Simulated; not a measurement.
Species: Cm93+. Configuration: [He] 2s1. Calculated with a radial shooting solver on a logarithmic mesh with Libxc functionals: scalar-relativistic Kohn-Sham, SCAN, spin-polarised, spherical densities, finite nucleus; open shells are filled with parallel spins first (spin-orbit coupling, left out, can overturn this in heavy ions); meta-GGA in the generalised Kohn-Sham scheme; Fermi nuclear charge, rms radius 5.8153 fm.

Normalised radial functions P(r) = r R(r), r in bohr:

r,1s up,1s down,2s up
0.0005739,2.3719,2.3711,0.9700
0.0006267,2.5156,2.5148,1.0275
0.0006898,2.6806,2.6798,1.0933
0.0007532,2.8396,2.8386,1.1563
0.0008291,3.0215,3.0205,1.2282
0.0009054,3.1962,3.1952,1.2968
0.0009966,3.3954,3.3944,1.3745
0.001097,3.6037,3.6026,1.4550
0.001198,3.8024,3.8012,1.5312
0.001319,4.0273,4.0261,1.6166
0.00144,4.2407,4.2395,1.6967
0.001585,4.4807,4.4795,1.7854
0.001731,4.7068,4.7055,1.8677
0.001905,4.9590,4.9576,1.9576
0.002097,5.2157,5.2143,2.0469
0.00229,5.4538,5.4524,2.1272
0.002521,5.7147,5.7133,2.2121
0.002753,5.9531,5.9517,2.2860
0.00303,6.2100,6.2086,2.3609
0.003309,6.4400,6.4386,2.4226
0.003642,6.6819,6.6805,2.4803
0.004009,6.9105,6.9092,2.5254
0.004378,7.1049,7.1036,2.5533
0.004819,7.2961,7.2949,2.5662
0.005263,7.4481,7.4470,2.5591
0.005793,7.5837,7.5827,2.5274
0.006326,7.6757,7.6749,2.4732
0.006963,7.7360,7.7353,2.3830
0.007665,7.7490,7.7485,2.2566
0.00837,7.7153,7.7150,2.1058
0.009213,7.6246,7.6245,1.8999
0.01006,7.4891,7.4892,1.6707
0.01107,7.2818,7.2822,1.3748
0.01209,7.0366,7.0373,1.0606
0.01331,6.7095,6.7106,0.6713
0.01465,6.3230,6.3247,0.2355
0.016,5.9211,5.9234,-0.2008
0.01761,5.4397,5.4406,-0.7107
0.01923,4.9635,4.9649,-1.2024
0.02117,4.4201,4.4211,-1.7527
0.02312,3.9101,3.9108,-2.2581
0.02545,3.3546,3.3550,-2.7938
0.02801,2.8144,2.8146,-3.2939
0.03059,2.3452,2.3450,-3.7029
0.03367,1.8735,1.8727,-4.0754
0.03677,1.4857,1.4849,-4.3334
0.04047,1.1195,1.1177,-4.5076
0.0442,0.8371,0.8350,-4.5595
0.04865,0.5872,0.5853,-4.4931
0.05355,0.3948,0.3932,-4.3007
0.05848,0.2633,0.2620,-4.0229
0.06437,0.1611,0.1602,-3.6272
0.07029,0.0977,0.0971,-3.2018
0.07737,0.0534,0.0530,-2.6985
0.08449,0.0289,0.0287,-2.2290
0.093,0.0138,0.0137,-1.7376
0.1024,0.0061,0.0060,-1.2938
0.1118,0.0026,0.0026,-0.9450
0.1231,0.0010,0.0010,-0.6367
0.1344,0.0004,0.0004,-0.4210
0.1479,0.0001,0.0001,-0.2520
0.1615,0.0000,0.0000,-0.1480
0.1778,0.0000,0.0000,-0.0769

1s up: eigenvalue -142709 eV, 0 radial nodes, <r> = 0.0127 bohr, 90 % of the charge inside 0.0237 bohr. 1s down: eigenvalue -142668 eV, 0 radial nodes, <r> = 0.0127 bohr, 90 % of the charge inside 0.0237 bohr. 2s up: eigenvalue -36438 eV, 1 radial node at r = 0.0154 bohr, <r> = 0.0518 bohr, 90 % of the charge inside 0.0807 bohr.

Empty levels of this run are not shown, since the potential may be unsettled where no density lies.

Timing: the run behind this took 0.1 s of wall time on one thread (processor not recorded).
